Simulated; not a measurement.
Reactions of `BOCCO`.

Computed with an electronic-structure code on PBE0-D4/def2-TZVP structures; ΔE is electronic, products minus reactants. CCSD(T)/CBS is the MP2 limit (def2-TZVPP, def2-QZVPP) plus CCSD(T) − MP2 in def2-TZVPP, frozen cores. This one scheme is used for every species, atoms too. Functionals use def2-TZVPP. Open shells (•) are unrestricted, without spin–orbit coupling. Spin–orbit coupling would lower the free atoms: a little for B, C, O. Bonds to Ge are less sure, by a few kJ/mol each and by 10 to 20 or more in all where they break to atoms, as the def2 sets lack core-valence functions. Scalar relativity is left out up to krypton. Each species was taken in one conformer, which may not be the lowest.

| reaction | CCSD(T)/CBS(def2) (eV) |
| --- | --- |
| `BOCCO` + `O[SiH2][GeH3]` → `BO[SiH2][GeH3]` + `OCCO` | 0.00 |
| `BOCCO` + H₂S → `BOCCS` + H₂O | -0.46 |
| `BOCCO` + H₂ → `BOCC` + H₂O | ? |
| `BOCCO` → `CB(O)CO` | ? |
| `BOCCO` + H₂ → ethanol + `BO` | -1.06 |
| `BOCCO` → B• + 2 C• + 7 H• + 2 O• | 48.21 |
| `BOCCO` → `[CH2]` (triplet) + `BOCO` | 4.26 |
| `BOCCO` + NH₃ → `NCCO` + `BO` | -0.11 |
| `BOCCO` + NH₃ → `BOCN` + CH₃OH | ? |
| `BOCCO` + `CC(N)O` → `BNC(C)O` + `OCCO` | -0.13 |

Q: Fill in the missing values. (An estimate is asked.)

A: the program gave: `BOCCO` + H₂ → `BOCC` + H₂O: -1.18 eV; `BOCCO` → `CB(O)CO`: -1.22 eV; `BOCCO` + NH₃ → `BOCN` + CH₃OH: +0.23 eV.

Largest T1 diagnostic: 0.014, for B•.

Wall-clock times of runs on species here (2 to 13 atoms): PBE0-D4/def2-TZVPP single point (20 runs), 0.05 to 7.5 s each; MP2/def2-QZVPP single point (11 runs), 14 to 38 s each; PBE0-D4/def2-TZVP relaxation (20 runs), 0.15 to 79 s each; PBE0-D4/def2-TZVP vibrational analysis (15 runs), 0.15 s to 4.9 min each. They ran on 2 to 4 threads of various AMD EPYC, Arm Neoverse and Intel Xeon processors (where recorded). Some hosts were shared, and the program was a development build.
